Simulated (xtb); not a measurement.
(3E)-2-fluoropenta-1,3-diene (C5H7F), SMILES C(/C(=C)F)=C\C. All values are semi-empirical tight-binding results from xtb (GFN2-xTB unless named), good for trends rather than for accurate numbers. Coordinates come from a GFN2-xTB optimisation. The values are those of a single conformer.

Optimised geometry:

```xyz
13

C     -0.8434     2.2007     0.0000
C     -0.0786     1.1148     0.0000
F      1.2690     1.2721     0.0000
C     -0.5307    -0.2600     0.0000
C      0.2846    -1.3136     0.0000
C     -0.1697    -2.7288     0.0000
H     -1.9133     2.1188     0.0000
H     -0.4134     3.1856     0.0000
H     -1.6040    -0.3859     0.0000
H      1.3559    -1.1602     0.0000
H      0.2176    -3.2455    -0.8781
H     -1.2549    -2.7952     0.0000
H      0.2176    -3.2455     0.8781
```
Charge 0, spin multiplicity 1.

Computed properties:
| Item | Result |
|---|---|
| point group as xtb finds it | Cs |
| orbital gap | 3.66 eV |
| dipole moment | 2.22 D |
| zero-point energy | 64.6 kcal/mol |
| G − E(el) at 298.15 K (modified RRHO) | 45.3 kcal/mol |
| static polarisability (D4 model) | 62.2 bohr³ |
| solvation energy, GFN2-xTB/ALPB(water) | -2.3 kcal/mol |
| solvation energy, GFN2-xTB/ALPB(ether) | -5.7 kcal/mol |

Computed IR lines (harmonic; lines under 4 % of the strongest left out, lines within 3 cm⁻¹ merged):
ν (cm⁻¹): 544 (w), 576 (w), 695 (w), 855 (m), 870 (s), 927 (w), 992 (s), 1130 (w), 1241 (w), 1270 (vs), 1399 (w), 1470 (w), 1478 (m), 1675 (s), 1686 (s), 2997 (m), 3013 (m), 3041 (m), 3068 (w), 3083 (s), 3175 (m) (against the strongest line: vs over 80 %, s over 45 %, m over 15 %, w over 4 %, vw less)

Computed atomic charges and the Wiberg bond orders between heavy atoms:
charges (e) C1 -0.12, C2 0.17, F3 -0.24, C4 -0.06, C5 -0.02, C6 -0.11, H7 0.05, H8 0.06, H9 0.04, H10 0.06, H11 0.05, H12 0.04, H13 0.05. Bond orders C1–C2 1.81, C2–F3 0.95, C2–C4 1.10, C4–C5 1.83, C5–C6 1.05.
